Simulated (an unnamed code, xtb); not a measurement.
System: CLiN, charge 0, multiplicity 1. SMILES: [Li][C][N]

Atoms: Li1, C2, N3. Bonds: Li1-C2, C2-N3.

Optimised bond lengths (Å) and angles (degrees) at several levels: GFN-FF with xtb; GFN1-xTB with xtb; SVWN5/def2-TZVP with the unnamed code; PBE/def2-TZVP with the unnamed code; r2SCAN/def2-TZVP with the unnamed code; B3LYP-D3(BJ)/def2-TZVP with the unnamed code; MP2/def2-TZVP with the unnamed code.

```tsv
coordinate	GFN-FF	GFN1-xTB	SVWN5/def2-TZVP	PBE/def2-TZVP	r2SCAN/def2-TZVP	B3LYP-D3(BJ)/def2-TZVP	MP2/def2-TZVP
Li1-C2	1.969	1.839	1.896	[?]	1.918	1.906	1.929
C2-N3	1.154	1.159	1.164	[?]	1.163	1.160	1.179
Li1-C2-N3	180.0	180.0	180.0	180.0	180.0	180.0	180.0
```

Complete the blanks.


- Li1-C2, PBE/def2-TZVP: 1.911
- C2-N3, PBE/def2-TZVP: 1.172
